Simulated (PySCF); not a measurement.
F3H3O3Si2, SMILES [Si](F)(F)([Si](O)(O)O)F. Heavy atoms are numbered as in [Si:1]([F:2])([F:3])([F:4])[Si:5]([OH:6])([OH:7])[OH:8]. Hydrogens are named by the atom that carries them.

Coordinates come from a PBE0-D3(BJ)/def2-SVP optimisation. The structure was generated by enumeration, and PubChem lists no compound with its InChIKey, so it may never have been made. The values are those of a single conformer.

Computed with PBE/def2-TZVP run with PySCF.

Atomic charges (e), one atom of each kind:

```csv
atom,meta-Löwdin,IAO,Mulliken
Si1,1.29,1.40,___
F2,-0.47,-0.51,___
Si5,1.21,1.32,0.50
O6 (OH),-0.73,-0.78,___
H on O6,0.36,0.38,0.32
```

Question: Complete the blanks. (An estimate is asked for; the answer gives what the named calculation found.)

Answer: 
- Si1, Mulliken: 0.69
- F2, Mulliken: -0.27
- O6 (OH), Mulliken: -0.45

Computed Mayer and Wiberg (Löwdin basis) orders of the bonds:
| bond | Mayer | Wiberg |
|---|---|---|
| Si1–F2 | 1.15 | 1.75 |
| Si1–F3 | 1.15 | 1.75 |
| Si1–F4 | 1.15 | 1.75 |
| Si1–Si5 | 0.83 | 0.91 |
| Si5–O6 | 1.25 | 1.71 |
| Si5–O7 | 1.25 | 1.71 |
| Si5–O8 | 1.25 | 1.71 |
